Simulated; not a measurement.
Reactions of FH₂NOSW (`[NH2][W](=[O])([F])=[S]`).

Computed with an electronic-structure code on PBE0-D4/def2-TZVP structures; ΔE is electronic, products minus reactants. CCSD(T)/CBS adds triple-zeta CCSD(T) − MP2 to the extrapolated MP2 energy (def2 sets, frozen cores). This one scheme is used for every species. def2 core potentials past Kr. For W outer-core shells are correlated without core-valence functions, which leaves a few kJ/mol of doubt a bond. One conformer a species, not always the lowest.

Task: Order these by ΔE at CCSD(T)/CBS, lowest first. (Best estimate.)
A. `[NH2][W](=[O])([F])=[S]` + HCl → `[NH2][W](=[O])(=[S])[Cl]` + H–F
B. `[NH2][W](=[O])([F])=[S]` + H₂O → `[NH2][W](=[O])([OH])=[S]` + H–F
C. `[NH2][W](=[O])([F])=[S]` + CH₃OH → `C[O][W]([NH2])(=[O])=[S]` + H–F
D. `[NH2][W](=[O])([F])=[S]` + H–F → `[O]=[W]([F])([F])=[S]` + NH₃
E. `[NH2][W](=[O])([F])=[S]` + CH₄ → `[CH3][W]([NH2])(=[O])=[S]` + H–F
F. `[NH2][W](=[O])([F])=[S]` + NH₃ → `[NH2][W]([NH2])(=[O])=[S]` + H–F
G. `[NH2][W](=[O])([F])=[S]` + HCl → `[O]=[W]([F])(=[S])[Cl]` + NH₃
H. `[NH2][W](=[O])([F])=[S]` + CH₄ → `[CH3][W](=[O])([F])=[S]` + NH₃

Result: G (-8.7 kcal/mol), D (-5.5 kcal/mol), A (-3.2 kcal/mol), C (+1.9 kcal/mol), B (+6.2 kcal/mol), F (+11.5 kcal/mol), H (+21.2 kcal/mol), E (+29.1 kcal/mol).

Largest T1 diagnostic: 0.023, for `[CH3][W](=[O])([F])=[S]`.

Wall-clock times of runs on species here: PBE0-D4/def2-TZVP vibrational analysis (14 runs), 0.8 s to 2.4 min each. They ran on 2 to 4 threads of various AMD EPYC and Arm Neoverse processors (where recorded), plus one NVIDIA H100 GPU for one of the runs. Some shared hosts and GPUs; development build.
